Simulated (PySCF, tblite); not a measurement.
Isomers of C5H7PS2, one GFN2-xTB conformer each. Single-point energies are computed at PBE0/pcSseg-1 (PySCF, gas phase, no added dispersion term), electronic only.

| SMILES | GFN2-xTB relative energy (kcal/mol) |
| --- | --- |
| C[P@@H](=S)c1ccsc1 | 0.0 |
| CSc1csc(C)p1 | 25.5 |

Conformers: `[CH3:1][P@@H:2](=[S:3])[c:4]1[cH:5][cH:6][s:7][cH:8]1` with C1–P2–C4–C5 60°; `[CH3:1][S:2][c:3]1[cH:4][s:5][c:6]([CH3:7])[p:8]1` with C1–S2–C3–C4 180°.

What does PBE0/pcSseg-1 give for the same structures?

```tsv
SMILES	PBE0/pcSseg-1 E (Eh)	PBE0/pcSseg-1 (kcal/mol)	GFN2-xTB (kcal/mol)	point group
C[P@@H](=S)c1ccsc1	-1331.77836	0.0	0.0	C1
CSc1csc(C)p1	-1331.75148	16.9	25.5	Cs
```

Both levels put the same isomer lowest. 

Which frontier levels, dipoles and rotational constants go with these structures?

| SMILES | HOMO (eV, PBE0/pcSseg-1) | LUMO (eV) | dipole (D) | A, B, C (MHz) |
| --- | --- | --- | --- | --- |
| C[P@@H](=S)c1ccsc1 | -6.58 | -0.99 | 4.67 | 2525, 734.0, 604.4 |
| CSc1csc(C)p1 | -6.03 | -1.36 | 1.09 | 2596, 824.8, 630.9 |

What happens when harmonic zero-point energies from GFN2-xTB frequencies are added?

```tsv
SMILES	ZPE (kcal/mol)	electronic (kcal/mol)	with ZPE (kcal/mol)
C[P@@H](=S)c1ccsc1	64.7	0.0	0.0
CSc1csc(C)p1	65.8	16.9	18.0
```

The zero-point energies span 1.1 kcal/mol. The order is unchanged.

Wall-clock times with 15 atoms in the input, where recorded: PBE0/pcSseg-1 NMR shielding in PySCF (2 runs), 31 to 71 s each. They ran on one thread of Arm Neoverse V1 (where recorded). The times give a sense of scale. Some hosts were shared with other jobs.
